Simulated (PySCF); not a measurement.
PySCF job for Ge(F)2(Cl)(Me) (CH3ClF2Ge), SMILES [CH3][Ge]([Cl])([F])[F], PBE/def2-TZVP. The structure is a stationary point at PBE0-D3(BJ)/def2-SVP. The structure was generated by enumeration, and PubChem lists no compound with its InChIKey, so it may never have been made.

```python
import numpy as np
from pyscf import gto, scf, dft, lo
from pyscf.data import radii
from pyscf.prop.polarizability import rks as pol

mol = gto.M(
    atom='''
    C    -1.58958054   -1.26903127    0.00000001
    Ge    0.03313005   -0.25421510    0.00000000
    F     1.01960475   -0.63493282    1.36121798
    F     1.01960473   -0.63493282   -1.36121800
    Cl   -0.24616770    1.85659619    0.00000000
    H    -2.17309854   -1.02213517    0.89705581
    H    -2.17309854   -1.02213517   -0.89705578
    H    -1.34451577   -2.34000314    0.00000001
    ''',
    basis='def2-TZVP',
    charge=0,
    spin=0,
    symmetry=True,
    max_memory=1600,
    verbose=4,
)
mf = dft.RKS(mol, xc='pbe').density_fit(auxbasis='def2-universal-jkfit')
mf.grids.level = 3
mf.conv_tol = 1e-10
mf.max_cycle = 100
mf.kernel()
mf.analyze()

# [left out here: the lines that compute and print the populations, bond orders and multipoles]
```

Output:

```
PySCF version 2.14.0

[INPUT] verbose = 4
[INPUT] num. atoms = 8
[INPUT] num. electrons = 76
[INPUT] charge = 0
[INPUT] spin (= nelec alpha-beta = 2S) = 0
[INPUT] symmetry True subgroup None
[INPUT] Mole.unit = angstrom
[INPUT] Symbol           X                Y                Z      unit          X                Y                Z       unit  Magmom
[INPUT]  1 C     -1.589580540000  -1.269031270000   0.000000010000 AA   -3.003871873538  -2.398121543809   0.000000018897 Bohr   0.0
[INPUT]  2 Ge     0.033130050000  -0.254215100000   0.000000000000 AA    0.062606720993  -0.480396915729   0.000000000000 Bohr   0.0
[INPUT]  3 F      1.019604750000  -0.634932820000   1.361217980000 AA    1.926773732806  -1.199849137298   2.572329178034 Bohr   0.0
[INPUT]  4 F      1.019604730000  -0.634932820000  -1.361218000000 AA    1.926773695011  -1.199849137298  -2.572329215828 Bohr   0.0
[INPUT]  5 Cl    -0.246167700000   1.856596190000   0.000000000000 AA   -0.465189533714   3.508458323011   0.000000000000 Bohr   0.0
[INPUT]  6 H     -2.173098540000  -1.022135170000   0.897055810000 AA   -4.106561082292  -1.931555533586   1.695189799350 Bohr   0.0
[INPUT]  7 H     -2.173098540000  -1.022135170000  -0.897055780000 AA   -4.106561082292  -1.931555533586  -1.695189742658 Bohr   0.0
[INPUT]  8 H     -1.344515770000  -2.340003140000   0.000000010000 AA   -2.540766575459  -4.421965065222   0.000000018897 Bohr   0.0

nuclear repulsion = 513.093059121359
point group symmetry = Cs
symmetry origin: [-1.74053729e-09  4.22701899e-09 -1.98918539e-09]
symmetry axis x: [ 1.00000000e+00  1.84095921e-09 -1.00205818e-08]
symmetry axis y: [ 1.84095922e-09 -1.00000000e+00  3.17165406e-10]
symmetry axis z: [-1.00205818e-08 -3.17165050e-10 -1.00000000e+00]
num. orbitals of irrep A' = 120
num. orbitals of irrep A" = 76
number of shells = 74
number of NR pGTOs = 325
number of NR cGTOs = 196
basis = def2-TZVP
ecp = {}


[settings echo left out]
init E= -2775.92667813205
[...]
MO #143 (A' #90), energy= 2.99743123994516 occ= 0
MO #144 (A' #91), energy= 3.146471694528 occ= 0
MO #145 (A" #54), energy= 3.16598397348964 occ= 0
MO #146 (A" #55), energy= 3.19335147211551 occ= 0
MO #147 (A' #92), energy= 3.19487670768886 occ= 0
MO #148 (A" #56), energy= 3.23032406774981 occ= 0
MO #149 (A" #57), energy= 3.25522175275383 occ= 0
MO #150 (A' #93), energy= 3.2614385185729 occ= 0
MO #151 (A' #94), energy= 3.2872142640533 occ= 0
MO #152 (A' #95), energy= 3.38127294024706 occ= 0
MO #153 (A" #58), energy= 3.41675818255332 occ= 0
MO #154 (A' #96), energy= 3.46246835567772 occ= 0
MO #155 (A" #59), energy= 3.46901262925965 occ= 0
MO #156 (A' #97), energy= 3.51522088274076 occ= 0
MO #157 (A' #98), energy= 3.90281759200234 occ= 0
MO #158 (A" #60), energy= 3.999892386486 occ= 0
MO #159 (A' #99), energy= 4.07837345897016 occ= 0
MO #160 (A" #61), energy= 4.08384186712922 occ= 0
MO #161 (A' #100), energy= 4.26519747294507 occ= 0
MO #162 (A' #101), energy= 4.64812671068414 occ= 0
MO #163 (A' #102), energy= 4.86469335792334 occ= 0
MO #164 (A" #62), energy= 4.87901152866591 occ= 0
MO #165 (A' #103), energy= 5.89528196103092 occ= 0
MO #166 (A" #63), energy= 6.72088619197162 occ= 0
MO #167 (A" #64), energy= 6.72339476643282 occ= 0
MO #168 (A' #104), energy= 6.73295072573999 occ= 0
MO #169 (A" #65), energy= 6.73342548316396 occ= 0
MO #170 (A' #105), energy= 6.73350521223582 occ= 0
MO #171 (A" #66), energy= 6.73724125837667 occ= 0
MO #172 (A' #106), energy= 6.73984605989708 occ= 0
MO #173 (A' #107), energy= 6.76199114309117 occ= 0
MO #174 (A' #108), energy= 6.77970448490509 occ= 0
MO #175 (A" #67), energy= 6.78670763386671 occ= 0
MO #176 (A" #68), energy= 6.79525885748662 occ= 0
MO #177 (A' #109), energy= 6.79731100593178 occ= 0
MO #178 (A" #69), energy= 6.82695119298744 occ= 0
MO #179 (A' #110), energy= 6.83763990782542 occ= 0
MO #180 (A" #70), energy= 8.12424332430592 occ= 0
MO #181 (A" #71), energy= 8.12769841907261 occ= 0
MO #182 (A' #111), energy= 8.15500509045248 occ= 0
MO #183 (A' #112), energy= 8.17066184993385 occ= 0
MO #184 (A" #72), energy= 8.35686587991582 occ= 0
MO #185 (A' #113), energy= 8.37996443049135 occ= 0
MO #186 (A" #73), energy= 8.40260387309831 occ= 0
MO #187 (A' #114), energy= 8.45199164089598 occ= 0
MO #188 (A' #115), energy= 8.69908984220034 occ= 0
MO #189 (A" #74), energy= 8.7494990100673 occ= 0
MO #190 (A" #75), energy= 10.5222528224565 occ= 0
MO #191 (A' #116), energy= 10.5296438390958 occ= 0
MO #192 (A' #117), energy= 10.8173416657688 occ= 0
MO #193 (A' #118), energy= 21.811666672207 occ= 0
MO #194 (A' #119), energy= 24.8336312370703 occ= 0
MO #195 (A' #120), energy= 56.4306177932468 occ= 0
MO #196 (A" #76), energy= 56.5688004048462 occ= 0
 ** Mulliken pop on meta-lowdin orthogonal AOs  **
 ** Mulliken pop  **
pop of  0 C 1s            1.99985
pop of  0 C 2s            1.08796
pop of  0 C 3s            0.00218
pop of  0 C 4s            0.00241
pop of  0 C 5s            0.00018
pop of  0 C 2px           1.15835
pop of  0 C 2py           1.15611
pop of  0 C 2pz           1.15542
pop of  0 C 3px           0.00207
pop of  0 C 3py           0.00246
pop of  0 C 3pz           0.00211
pop of  0 C 4px           0.00056
pop of  0 C 4py           0.00046
pop of  0 C 4pz           0.00037
pop of  0 C 3dxy          0.00124
pop of  0 C 3dyz          0.00082
pop of  0 C 3dz^2         0.00131
pop of  0 C 3dxz          0.00064
pop of  0 C 3dx2-y2       0.00053
pop of  0 C 4dxy          0.00010
pop of  0 C 4dyz          0.00004
pop of  0 C 4dz^2         0.00011
pop of  0 C 4dxz          0.00044
pop of  0 C 4dx2-y2       0.00041
pop of  0 C 4f-3          0.00059
pop of  0 C 4f-2          0.00001
pop of  0 C 4f-1          0.00030
pop of  0 C 4f+0          0.00001
pop of  0 C 4f+1          0.00110
pop of  0 C 4f+2          0.00003
pop of  0 C 4f+3          0.00013
pop of  1 Ge 1s           1.99998
pop of  1 Ge 2s           1.99964
pop of  1 Ge 3s           1.99887
pop of  1 Ge 4s           0.99498
pop of  1 Ge 5s           0.01138
pop of  1 Ge 6s           0.00106
pop of  1 Ge 2px          1.99995
pop of  1 Ge 2py          1.99995
pop of  1 Ge 2pz          1.99995
pop of  1 Ge 3px          1.99976
pop of  1 Ge 3py          1.99976
pop of  1 Ge 3pz          1.99976
pop of  1 Ge 4px          0.57159
pop of  1 Ge 4py          0.58729
pop of  1 Ge 4pz          0.44056
pop of  1 Ge 5px          0.01404
pop of  1 Ge 5py          0.01657
pop of  1 Ge 5pz          0.01552
pop of  1 Ge 6px          0.00013
pop of  1 Ge 6py          0.00032
pop of  1 Ge 6pz          0.00017
pop of  1 Ge 3dxy         1.99903
pop of  1 Ge 3dyz         1.99925
pop of  1 Ge 3dz^2        1.99928
pop of  1 Ge 3dxz         1.99896
pop of  1 Ge 3dx2-y2      1.99903
pop of  1 Ge 4dxy         0.00592
pop of  1 Ge 4dyz         0.00698
pop of  1 Ge 4dz^2        0.00771
pop of  1 Ge 4dxz         0.00434
pop of  1 Ge 4dx2-y2      0.00502
pop of  1 Ge 5dxy         0.00206
pop of  1 Ge 5dyz         0.00327
pop of  1 Ge 5dz^2        0.00246
pop of  1 Ge 5dxz         0.00073
pop of  1 Ge 5dx2-y2      0.00127
pop of  1 Ge 6dxy         0.00046
pop of  1 Ge 6dyz         0.00042
pop of  1 Ge 6dz^2        0.00044
pop of  1 Ge 6dxz         0.00086
pop of  1 Ge 6dx2-y2      0.00106
pop of  1 Ge 4f-3         0.00110
pop of  1 Ge 4f-2         0.00119
pop of  1 Ge 4f-1         0.00078
pop of  1 Ge 4f+0         0.00210
pop of  1 Ge 4f+1         0.00109
pop of  1 Ge 4f+2         0.00138
pop of  1 Ge 4f+3         0.00111
pop of  2 F 1s            1.99995
pop of  2 F 2s            1.87400
pop of  2 F 3s            0.00243
pop of  2 F 4s            0.00049
pop of  2 F 5s            0.00004
pop of  2 F 2px           1.86252
pop of  2 F 2py           1.91743
pop of  2 F 2pz           1.79865
pop of  2 F 3px           0.00158
pop of  2 F 3py           0.00187
pop of  2 F 3pz           0.00080
pop of  2 F 4px           0.00022
pop of  2 F 4py           0.00013
pop of  2 F 4pz           0.00040
pop of  2 F 3dxy          0.00061
pop of  2 F 3dyz          0.00101
pop of  2 F 3dz^2         0.00155
pop of  2 F 3dxz          0.00213
pop of  2 F 3dx2-y2       0.00061
pop of  2 F 4dxy          0.00009
pop of  2 F 4dyz          0.00015
pop of  2 F 4dz^2         0.00024
pop of  2 F 4dxz          0.00039
pop of  2 F 4dx2-y2       0.00009
pop of  2 F 4f-3          0.00001
pop of  2 F 4f-2          0.00003
pop of  2 F 4f-1          0.00002
pop of  2 F 4f+0          0.00003
pop of  2 F 4f+1          0.00006
pop of  2 F 4f+2          0.00003
pop of  2 F 4f+3          0.00001
pop of  3 F 1s            1.99995
pop of  3 F 2s            1.87400
pop of  3 F 3s            0.00243
pop of  3 F 4s            0.00049
pop of  3 F 5s            0.00004
pop of  3 F 2px           1.86252
pop of  3 F 2py           1.91743
pop of  3 F 2pz           1.79865
pop of  3 F 3px           0.00158
pop of  3 F 3py           0.00187
pop of  3 F 3pz           0.00080
pop of  3 F 4px           0.00022
pop of  3 F 4py           0.00013
pop of  3 F 4pz           0.00040
pop of  3 F 3dxy          0.00061
pop of  3 F 3dyz          0.00101
pop of  3 F 3dz^2         0.00155
pop of  3 F 3dxz          0.00213
pop of  3 F 3dx2-y2       0.00061
pop of  3 F 4dxy          0.00009
pop of  3 F 4dyz          0.00015
pop of  3 F 4dz^2         0.00024
pop of  3 F 4dxz          0.00039
pop of  3 F 4dx2-y2       0.00009
pop of  3 F 4f-3          0.00001
pop of  3 F 4f-2          0.00003
pop of  3 F 4f-1          0.00002
pop of  3 F 4f+0          0.00003
pop of  3 F 4f+1          0.00006
pop of  3 F 4f+2          0.00003
pop of  3 F 4f+3          0.00001
pop of  4 Cl 1s           1.99999
pop of  4 Cl 2s           1.99963
pop of  4 Cl 3s           1.87548
pop of  4 Cl 4s           0.00161
pop of  4 Cl 5s           0.00021
pop of  4 Cl 2px          1.99989
pop of  4 Cl 2py          1.99987
pop of  4 Cl 2pz          1.99989
pop of  4 Cl 3px          1.92063
pop of  4 Cl 3py          1.52192
pop of  4 Cl 3pz          1.91848
pop of  4 Cl 4px          0.00118
pop of  4 Cl 4py          0.00229
pop of  4 Cl 4pz          0.00071
pop of  4 Cl 5px          0.00015
pop of  4 Cl 5py          0.00036
pop of  4 Cl 5pz          0.00014
pop of  4 Cl 6px          0.00011
pop of  4 Cl 6py          0.00009
pop of  4 Cl 6pz          0.00007
pop of  4 Cl 3dxy         0.00368
pop of  4 Cl 3dyz         0.00355
pop of  4 Cl 3dz^2        0.00263
pop of  4 Cl 3dxz         0.00013
pop of  4 Cl 3dx2-y2      0.00721
pop of  4 Cl 4dxy         0.00028
pop of  4 Cl 4dyz         0.00029
pop of  4 Cl 4dz^2        0.00014
pop of  4 Cl 4dxz         0.00003
pop of  4 Cl 4dx2-y2      0.00034
pop of  4 Cl 4f-3         0.00043
pop of  4 Cl 4f-2         0.00002
pop of  4 Cl 4f-1         0.00029
pop of  4 Cl 4f+0         0.00012
pop of  4 Cl 4f+1         0.00003
pop of  4 Cl 4f+2         0.00019
pop of  4 Cl 4f+3         0.00031
pop of  5 H 1s            0.83425
pop of  5 H 2s            0.00427
pop of  5 H 3s            0.00271
pop of  5 H 2px           0.00027
pop of  5 H 2py           0.00006
pop of  5 H 2pz           0.00037
pop of  6 H 1s            0.83425
pop of  6 H 2s            0.00427
pop of  6 H 3s            0.00271
pop of  6 H 2px           0.00027
pop of  6 H 2py           0.00006
pop of  6 H 2pz           0.00037
pop of  7 H 1s            0.83404
pop of  7 H 2s            0.00440
pop of  7 H 3s            0.00271
pop of  7 H 2px           0.00009
pop of  7 H 2py           0.00059
pop of  7 H 2pz           0.00002
 [note: PySCF takes these on meta-Lowdin orbitals]
 ** Mulliken atomic charges  **
charge of    0C =     -0.57829
charge of    1Ge =      1.30149
charge of    2F =     -0.46757
charge of    3F =     -0.46757
charge of    4Cl =     -0.26235
charge of    5H =      0.15807
charge of    6H =      0.15807
charge of    7H =      0.15815
Dipole moment(X, Y, Z, Debye): -2.96338, -1.20797,  0.00000
Mulliken charges [-0.4611  0.8616 -0.3153 -0.3153 -0.2576  0.162   0.162   0.1637] spin [0. 0. 0. 0. 0. 0. 0. 0.]
lowdin charges [-0.4715  0.0659 -0.0938 -0.0938  0.1617  0.1436  0.1436  0.1442] spin [0. 0. 0. 0. 0. 0. 0. 0.]
meta_lowdin charges [-0.5783  1.3015 -0.4676 -0.4676 -0.2624  0.1581  0.1581  0.1581] spin [0. 0. 0. 0. 0. 0. 0. 0.]
IAO charges [-0.7196  1.4081 -0.4884 -0.4884 -0.2741  0.1874  0.1874  0.1875] spin [0. 0. 0. 0. 0. 0. 0. 0.]
bond order C1-Ge2: Mayer 0.944, Wiberg (Lowdin) 1.201
bond order Ge2-F3: Mayer 1.027, Wiberg (Lowdin) 1.523
bond order Ge2-F4: Mayer 1.027, Wiberg (Lowdin) 1.523
bond order Ge2-Cl5: Mayer 1.078, Wiberg (Lowdin) 1.722
bond order C1-H6: Mayer 0.935, Wiberg (Lowdin) 0.899
bond order C1-H7: Mayer 0.935, Wiberg (Lowdin) 0.899
bond order C1-H8: Mayer 0.936, Wiberg (Lowdin) 0.897
dipole / D [-2.9634 -1.208   0.    ] traceless quadrupole (Buckingham) / D A [[ 1.6211  4.5758 -0.    ]
 [ 4.5758  2.0761 -0.    ]
 [-0.     -0.     -3.6972]]
ESP charges [-0.7008  0.7336 -0.2707 -0.2707 -0.1631  0.2136  0.2136  0.2444]
Isotropic polarizability 51.3817413399
Polarizability anisotropy 15.6525123373
```

Self-consistency was reached. Polarizabilities are in bohr³. The anisotropy that PySCF prints is formed from the diagonal elements of the tensor alone; in this frame the xy element is 3.07 bohr³, so the full, rotation-invariant anisotropy is larger than the printed value.
